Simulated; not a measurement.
The numbers below are computed, except where a source is named.
Effect of the nuclear size on the hassium ion Hs2+, [Rn] 5f14 6d5 7s1. Level of theory: Dirac Kohn-Sham, relativistic LDA (MacDonald-Vosko exchange, VWN5 correlation), spin-unpolarised, spherical densities, finite nucleus; open shells are shared between the two j in proportion to 2j + 1; Fermi nuclear charge, rms radius 5.97 fm (a radial shooting solver on a logarithmic mesh with Libxc functionals). The rms radius is varied about that value; shifts are against it.

rms radius (fm)  total energy shift (eV)  density at nucleus (e/bohr^3)  1s1/2 shift (meV)  2s1/2 shift (meV)  6s1/2 shift (meV)  6p1/2 shift (meV)  7s1/2 shift (meV)  6d5/2 shift (meV)  7p1/2 (empty) shift (meV)
5.0716                              -490                      2.758e+07            -177000             -35800               -161              -16.2              -21.9               4.71                     -0.830
5.6623                              -168                      2.514e+07             -60700             -12300              -55.1              -5.59              -7.52               1.62                     -0.287
5.9666                                 0                      2.406e+07              0.000              0.000              0.000              0.000              0.000              0.000                      0.000
6.2769                               173                      2.306e+07              62400              12600               56.6               5.77               7.73              -1.66                      0.298
6.9511                               553                      2.116e+07             200000              40400                181               18.5               24.7              -5.32                      0.963

Slopes of the eigenvalues against <r^2> in GHz/fm^2, as finite differences over the two radii next to the reference (eigenvalue slopes, not the field-shift constants of lines): 1s1/2 4060000, 2s1/2 821000, 6s1/2 3680, 6p1/2 374, 7s1/2 503, 6d5/2 -108, 7p1/2 (empty) 19.3.

Timing: 5 timed runs behind this took 0.28 to 0.29 s of wall time each (median 0.28 s), on one thread (processor not recorded).
